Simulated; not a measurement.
Results of a calculation; reference values are marked as such.
Species: Fm. Configuration: [Rn] 5f12 7s2. Level of theory: scalar-relativistic Kohn-Sham, PBEsol, spin-unpolarised, spherical densities, point nucleus; hard spherical wall at 6 bohr (a radial shooting solver on a logarithmic mesh with Libxc functionals).

Normalised radial functions P(r) = r R(r), r in bohr:

```
   r/bohr * 5p, o 5d, + 6d (the largest magnitude, 1.5, reaches the edge; | marks zero, & curves that meet)
0.0006727                             &
0.0007831                             &
0.0009117                             &
 0.001053                             &
 0.001226                             &
 0.001416                             &
 0.001648                             &
 0.001918                             &
 0.002216                             &
 0.002579                             &*
 0.003003                             &*
 0.003468                             &*
 0.004037                             &*
   0.0047                             & *
 0.005428                             & *
 0.006319                             & *
 0.007297                             &  *
 0.008495                             &  *
  0.00989                             &   *
  0.01142                             &    *
   0.0133                             +o    *
  0.01548                             +o    *
  0.01788                             +o     *
  0.02081                             + o     *
  0.02423                             + o     *
  0.02798                             |+ o    *
  0.03257                             |+  o   *
  0.03762                             |+   o*
  0.04379                             |+  * o
  0.05098                             |*+     o
  0.05888                           * | +      o
  0.06855                       *     | +       o
   0.0798                    *        | +       o
  0.09216                  *          | +      o
   0.1073                  *          |+     o
   0.1239                     *       |+  o
   0.1442                           *o+
   0.1679                       o    +|    *
   0.1939                  o        + |          *
   0.2258               o          +  |               *
   0.2628               o          +  |              *
   0.3035                   o       + |         *
   0.3534                          o  +*
   0.4114                  *          | +   o
   0.4751         *                   |  +          o
   0.5531   *                         |   +                o
   0.6388  *                          |   +                   o
   0.7436      *                      |  +                    o
   0.8657            *                |+                  o
   0.9998                  *        + |               o
    1.164                       *+    |          o
    1.355                      +   *  |     o
    1.565                    +       *|  o
    1.822                   +         * o
    2.121                  +          *o
    2.449                  +          &
    2.851                  +          &
    3.293                   +         &
    3.833                     +       &
    4.463                       +     &
    5.154                          +  &
        6                             &
```

5p: eigenvalue -280.22 eV, 3 radial nodes at r = 0.0534, 0.152, 0.356 bohr, <r> = 0.643 bohr, 90 % of the charge inside 0.913 bohr. 5d: eigenvalue -134.64 eV, 2 radial nodes at r = 0.139, 0.373 bohr, <r> = 0.743 bohr, 90 % of the charge inside 1.08 bohr. 6d (empty): eigenvalue 1.743 eV, 3 radial nodes at r = 0.138, 0.362, 0.910 bohr, <r> = 2.80 bohr, 90 % of the charge inside 4.18 bohr.

The run behind this took 0.22 s (wall time) on one thread (processor not recorded).
